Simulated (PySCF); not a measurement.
**Electric field gradients and quadrupole coupling constants**

Compound: 2-(methylthio)benzothiazole, C8H7NS2.
Cartesian coordinates in Å at the GFN2-xTB level; atoms count from 1:
```
atom  x, y, z in Å
C1     3.7953    0.3988    0.2675
S2     3.1657   -1.2972    0.1315
C3     1.4775   -0.9519    0.0235
N4     0.9770    0.2263    0.0485
C5    -0.3844    0.1978   -0.0535
C6    -1.2211    1.3090   -0.0571
C7    -2.5825    1.1159   -0.1668
C8    -3.1211   -0.1636   -0.2722
C9    -2.3083   -1.2818   -0.2712
C10   -0.9425   -1.0953   -0.1619
S11    0.3274   -2.2906   -0.1313
H12    3.3700    0.8614    1.1518
H13    4.8747    0.3251    0.3480
H14    3.5094    0.9516   -0.6211
H15   -0.7909    2.2941    0.0253
H16   -3.2433    1.9697   -0.1708
H17   -4.1899   -0.2881   -0.3562
H18   -2.7219   -2.2748   -0.3523
```

Field gradients from the PBE0/pcSseg-1 density (PySCF, non-relativistic), principal values in atomic units, ordered |Vxx| ≤ |Vyy| ≤ |Vzz|:

```
atom      Vxx      Vyy      Vzz
  S2   0.1960   2.3978  -2.5938
  N4   0.3817   0.4681  -0.8499
 S11  -0.0199  -2.0150   2.0349
```

Problem. Find the asymmetry η = (Vxx − Vyy)/Vzz and the couplings χ = eQV/h (234.96 MHz × Q in barn × V in au), with Q(33S) = −0.0678 b, Q(14N) = 0.02044 b.

Solution. 
```tsv
atom	environment	nucleus	η	χzz (MHz)	χxx (MHz)	χyy (MHz)
S2	sulfide sulfur	33S	0.85	41.32	-3.12	-38.20
N4	pyridine-type nitrogen	14N	0.10	-4.082	1.833	2.248
S11	thiophene-type sulfur	33S	0.98	-32.42	0.32	32.10
```

At S11 η is above 0.9: Vyy and Vzz are nearly equal in size and opposite in sign, so a small change could swap them and flip the sign of χzz. The tensor is traceless: Vxx + Vyy + Vzz = 0.

Problem. What is Vzz at S2 in SI units (1 au = 9.71736 × 10²¹ V/m²)?

Solution. -2.5938 au = -25.205 × 10²¹ V/m².

Problem. What couplings would deuterons (Q(2H) = 0.00286 b) have in place of the hydrogens, at this geometry?

Solution. 
| atom | bonded to | bond length (Å) | Vzz (au) | η | χzz (kHz) |
| --- | --- | --- | --- | --- | --- |
| H12 | C1 | 1.085 | 0.3137 | 0.06 | 211 |
| H13 | C1 | 1.085 | 0.3165 | 0.06 | 213 |
| H14 | C1 | 1.085 | 0.3139 | 0.06 | 211 |
| H15 | C6 | 1.078 | 0.3306 | 0.05 | 222 |
| H16 | C7 | 1.080 | 0.3279 | 0.07 | 220 |
| H17 | C8 | 1.079 | 0.3289 | 0.07 | 221 |
| H18 | C9 | 1.079 | 0.3285 | 0.07 | 221 |

One conformer (not necessarily the lowest) at the GFN2-xTB geometry, without solvent, vibrations or thermal averaging. GFN2-xTB bond lengths can be off by several hundredths of an ångström, more for odd bonds, and the gradients follow them. With so small a basis the couplings can be 20 % off.

The run behind these numbers computed NMR shieldings as well. Hardware: an x86-64 server with one thread, no GPU, shared host. Cost: 72 s.
